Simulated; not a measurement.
Input:

Input:
```yaml
crystal:
  periodic: [false, false, false]
  atoms:
    - {symbol: Be, position_ang: [-0.40049805, -0.18242811, 0.08419416]}
    - {symbol: H, position_ang: [1.01339414, 0.07642723, 0.21699993]}
    - {symbol: H, position_ang: [0.58859805, 0.65328523, -0.55377658]}
basis:
  gaussian:
    orbitals: def2-SVP
magnetization: {spin_polarized: true, initial_magnetization: 2}
correlation: {method: ccsdt_q, electrons: outside_noble_gas}
```

Problem. What final total energy does it print?

Solution. -15.68589 Eh (CCSDT(Q)/def2-SVP). The basis has 19 functions.
